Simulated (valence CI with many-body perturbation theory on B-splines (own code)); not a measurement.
## Questions on Hs¹⁰¹⁺

Level of theory: valence CI with perturbative core correlation (CI+MBPT): five valence electrons over a frozen Dirac-Fock core [He], a basis of 11 s, 11 p, 10 d, 8 f, 5 g, 2 h functions for each j, with the one-electron correlation potential Σ1, the two-electron term Σ2, the three-electron term Σ3, Breit, model QED; selected CI, second order for the rest, scaled by the run's own slope (own B-spline code, finite nucleus).

The last digits are not significant, and no measured levels were compared; by estimate large intervals hold to a few tenths of a per cent, small ones and those within an open d or f shell to about a per cent. Among the levels kept, up to 5000 cm⁻¹ of a level comes from second order outside the variational space, and about a tenth of that is noise between levels of different J, which matters for small intervals.

Levels are named by their leading jj configuration (3d3/2^4 stands for four electrons in 3d with j = 3/2), which in mixed levels can hold well under half, so a name can repeat and another be missing.

Rates and lifetimes use the calculated energies. Strong lines usually hold to 10 to 20 %, long lifetimes can be off by a factor of two.

Task: What is the ground level?

Result: (2s^2 2p1/2^2 2p3/2) J=3/2, composition 50 % 2s2 2p3 2P° + 28 % 2s2 2p3 2D° + 23 % 2s2 2p3 4S°, g = 1.258.

Task: How well does LS coupling describe the low levels?

Result: Among the lowest 20 levels the leading LS term, summed over configurations, holds 63 % on average. For single configurations the figures are 63 % in LS and 100 % in jj coupling. Terms mix most in the J = 3/2 level at 20816 eV, where the leading one holds 36 %.

Task: Among levels below 34331 eV, which E1 lines absorb most strongly from the ground level?

Result: to (2s^2 2p1/2^2 3d5/2) J=5/2 at 0.05762 nm, f = 0.529; to (2s^2 2p1/2 2p3/2 3d3/2) J=5/2 at 0.04116 nm, f = 0.394; to (2s 2p1/2^2 2p3/2^2) J=3/2 at 0.1253 nm, f = 0.282.

Task: What is the ionisation energy?

Result: 37545 eV; NIST lists 37500 ± 500 eV (theoretical).

Task: Where does the other parity begin?

Result: At (2s 2p1/2^2 2p3/2^2) J=5/2, 9703 eV.

Run time: the calculation behind this needed 81 s (wall time) on one thread of Arm Neoverse V1. The host was shared with other jobs.
